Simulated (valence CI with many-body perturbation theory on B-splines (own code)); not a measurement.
No LXXI: key properties

Level of theory: valence CI with perturbative core correlation (CI+MBPT): four valence electrons over a frozen Dirac-Fock core [Ar] 3d10, radial functions for each j: 9 s, 9 p, 8 d, 6 f, 3 g, 1 h, with the one-electron correlation potential Σ1 (screened to all orders), the two-electron term Σ2, the three-electron term Σ3, Breit, model QED; selected single and double excitations, second order for the rest, scaled by the run's own slope (own B-spline code, finite nucleus).

The last digits are not significant, and no measured levels were compared; by estimate large intervals hold to a few tenths of a per cent, small ones and those within an open d or f shell to about a per cent.

Levels are named by their leading jj configuration (3d3/2^4 stands for four electrons in 3d with j = 3/2), which in mixed levels can hold well under half, so a name can repeat and another be missing.

Rates and lifetimes use the calculated energies. Strong lines usually hold to 10 to 20 %, long lifetimes can be off by a factor of two.

**Question.** What is the ground level?

**Answer.** (4s^2 4p1/2^2) J=0, composition 68 % 4s2 4p2 3P + 32 % 4s2 4p2 1S.

**Question.** What are the static dipole polarisabilities of the lowest levels?

**Answer.** (4s^2 4p1/2^2) J=0 0.00389 bohr³, of which the core gives 0.000423.

**Question.** Where does the other parity begin?

**Answer.** At (4s 4p1/2^2 4p3/2) J=2, 5851.8 × 10³ cm⁻¹.

**Question.** How well does LS coupling describe the low levels?

**Answer.** Among the lowest 20 levels the leading LS term, summed over configurations, holds 54 % on average. For single configurations the figures are 53 % in LS and 99 % in jj coupling. Terms mix most in the J = 2 level at 8992.0 × 10³ cm⁻¹, where the leading one holds 26 %.

**Question.** What is the ionisation energy?

**Answer.** 5753.8 eV; NIST lists 5750 ± 60 eV (theoretical).

**Question.** Name the longest-lived excited levels whose lifetime is computed, and their main decay.

**Answer.** (4s^2 4p1/2 4p3/2) J=2 at 4459.0 × 10³ cm⁻¹ lives 6.68 ns, mostly by E2 to (4s^2 4p1/2^2) J=0; (4s^2 4p1/2 4p3/2) J=1 at 4407.3 × 10³ cm⁻¹ lives 1.07 ns, mostly by M1 to (4s^2 4p1/2^2) J=0.

The run behind this took 48 s of wall time on one thread of Arm Neoverse V1. The host was shared, so the time is rough.
